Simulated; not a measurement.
Geometry (Å), basis def2-TZVP:
```xyz
4

Li     1.40678     0.03017    -0.02562
Cl    -0.03061     1.63725    -0.02625
Li    -1.41099    -0.01892    -0.01435
Cl     0.02635    -1.62604    -0.01399
```

Output of a run of the program:

```
Functional definition: B3LYP
integrals: 0.03 GiB planned
784 factors; their error is unknown
mean field: 0.30 GiB planned
mean field evaluation 1: about -25460.3747 eV, gradient 2.9e1 eV
mean field evaluation 2: about -25460.2964 eV, gradient 3.4e1 eV
mean field evaluation 4: about -25462.6322 eV, gradient 5.1e-1 eV
mean field evaluation 8: about -25462.6964 eV, gradient 1.1e-3 eV
mean field -25462.69643756 eV, -935.7368348447 hartree, gradient 5.2e-5 eV, S^2 0.000000; 0 other end points of the search recorded, 0 dependent functions left out
the calculation of the forces begins
reference -25462.69668140 eV, -935.7368438058 hartree; 20, 20 occupied and 82, 82 virtual orbitals, 784 factors
relax step   1: F+E_penalty+E_count = -25462.92078774 eV  Δ(F+E_penalty+E_count) = +0.000e0 eV  max|allowed force component| = 8.616e-1 eV/Å  Δτ_max = 0.0000 Å  (22 SCF iters, accepted)
these checks for a lower state are left out or cut short: starts, cluster_reference, orbital_swaps, neighbouring_geometries, increment
integrals: 0.03 GiB planned
784 factors; their error is unknown
mean field: 0.29 GiB planned
mean field evaluation 16: about -25462.8331 eV, gradient 8.7e-5 eV
mean field -25462.83306128 eV, -935.7418556740 hartree, gradient 8.7e-5 eV, S^2 0.000000; 0 other end points of the search recorded, 0 dependent functions left out
the calculation of the forces begins
reference -25462.83330517 eV, -935.7418646368 hartree; 20, 20 occupied and 82, 82 virtual orbitals, 784 factors
relax step   2: F+E_penalty+E_count = -25463.04744996 eV  Δ(F+E_penalty+E_count) = -1.267e-1 eV  max|allowed force component| = 2.052e-1 eV/Å  Δτ_max = 0.1949 Å  (24 SCF iters, accepted)
these checks for a lower state are left out or cut short: starts, cluster_reference, orbital_swaps, neighbouring_geometries, increment
integrals: 0.03 GiB planned
784 factors; their error is unknown
mean field: 0.29 GiB planned
mean field -25462.84128612 eV, -935.7421579313 hartree, gradient 5.6e-5 eV, S^2 0.000000; 0 other end points of the search recorded, 0 dependent functions left out
the calculation of the forces begins
reference -25462.84152925 eV, -935.7421668662 hartree; 20, 20 occupied and 82, 82 virtual orbitals, 784 factors
relax step   3: F+E_penalty+E_count = -25463.06007246 eV  Δ(F+E_penalty+E_count) = -1.262e-2 eV  max|allowed force component| = 2.555e-1 eV/Å  Δτ_max = 0.0789 Å  (23 SCF iters, accepted)
these checks for a lower state are left out or cut short: starts, cluster_reference, orbital_swaps, neighbouring_geometries, increment
integrals: 0.03 GiB planned
784 factors; their error is unknown
mean field: 0.29 GiB planned
mean field -25462.85085875 eV, -935.7425097187 hartree, gradient 4.6e-5 eV, S^2 0.000000; 0 other end points of the search recorded, 0 dependent functions left out
the calculation of the forces begins
reference -25462.85110254 eV, -935.7425186780 hartree; 20, 20 occupied and 82, 82 virtual orbitals, 784 factors
relax step   4: F+E_penalty+E_count = -25463.06779064 eV  Δ(F+E_penalty+E_count) = -7.718e-3 eV  max|allowed force component| = 2.513e-2 eV/Å  Δτ_max = 0.0307 Å  (25 SCF iters, accepted)
these checks for a lower state are left out or cut short: starts, cluster_reference, orbital_swaps, neighbouring_geometries, increment
integrals: 0.03 GiB planned
784 factors; their error is unknown
mean field: 0.29 GiB planned
mean field -25462.85112216 eV, -935.7425193991 hartree, gradient 6.0e-5 eV, S^2 0.000000; 0 other end points of the search recorded, 0 dependent functions left out
the calculation of the forces begins
reference -25462.85136610 eV, -935.7425283635 hartree; 20, 20 occupied and 82, 82 virtual orbitals, 784 factors
relax step   5: F+E_penalty+E_count = -25463.06792315 eV  Δ(F+E_penalty+E_count) = -1.325e-4 eV  max|allowed force component| = 4.461e-4 eV/Å  Δτ_max = 0.0040 Å  (20 SCF iters, accepted)
integrals: 0.03 GiB planned
784 factors; their error is unknown
mean field: 0.29 GiB planned
mean field evaluation 32: about -25462.8511 eV, gradient 6.0e-5 eV
mean field -25462.85112216 eV, -935.7425193991 hartree, gradient 6.0e-5 eV, S^2 0.000000; 1 other end points of the search recorded, 0 dependent functions left out
the calculation of the forces begins
reference -25462.85136610 eV, -935.7425283635 hartree; 20, 20 occupied and 82, 82 virtual orbitals, 784 factors
Total energy: -25463.06816708 eV, -935.7504956528 hartree
Atom 0 at     1.280474     0.027976    -0.025182 Å, force     0.000023    -0.000002    -0.000000 eV/Å
Atom 1 at    -0.033173     1.785486    -0.026736 Å, force     0.000008    -0.000443     0.000002 eV/Å
Atom 2 at    -1.284707    -0.016745    -0.014919 Å, force    -0.000024    -0.000001     0.000000 eV/Å
Atom 3 at     0.028940    -1.774255    -0.013364 Å, force    -0.000007     0.000446    -0.000002 eV/Å
Dipole moment:     0.000000     0.000000    -0.000000 e Å
```

### Question
Write an input that produces this run.

### Answer
This is not unique; one that fits is 
Input:
```yaml
crystal:
  periodic: [false, false, false]
  atoms:
    - {symbol: Li, position_ang: [1.40677919, 0.03016778, -0.02562090]}
    - {symbol: Cl, position_ang: [-0.03060840, 1.63725281, -0.02624516]}
    - {symbol: Li, position_ang: [-1.41098964, -0.01891983, -0.01434775]}
    - {symbol: Cl, position_ang: [0.02635373, -1.62603906, -0.01398690]}
basis:
  gaussian:
    orbitals: def2-TZVP
hamiltonian:
  xc: b3lyp
  dispersion: d3bj
relax: {f_tol: 0.002, max_steps: 150}
```
